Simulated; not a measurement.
The vanadium ion V+, configuration [Ar] 3d4.

All-electron calculation, Dirac Kohn-Sham, PBE, spin-unpolarised, spherical densities, point nucleus; open shells are shared between the two j in proportion to 2j + 1. Program: a radial shooting solver on a logarithmic mesh with Libxc functionals.

Energy parts (eV):
part                      energy
total                 -25816.863
kinetic                26093.773
electron-nucleus      -61421.143
Hartree                10739.690
exchange-correlation   -1229.183

Orbitals (lengths in bohr, moments of r in powers of bohr):
orbital  occ.  eigenvalue (eV)       <r^4>
1s1/2       2        -5366.841  0.00009068
2s1/2       2        -604.7734     0.02215
2p1/2       2        -510.1186     0.01718
2p3/2       4        -503.0135     0.01778
3s1/2       2         -73.1711       1.822
3p1/2       2         -47.7160       2.737
3p3/2       4         -46.9051       2.835
3d3/2     1.6          -9.0231       30.63
3d5/2     2.4          -8.9649       31.21

The highest occupied level is 3d5/2 at -8.965 eV. Summed over all electrons, <r^2> = 23.55 bohr^2, which gives a Langevin (diamagnetic) susceptibility term of -18.7 x 10^-6 cm^3/mol.

Cost: the calculation behind this took 0.1 s on one thread (processor not recorded).
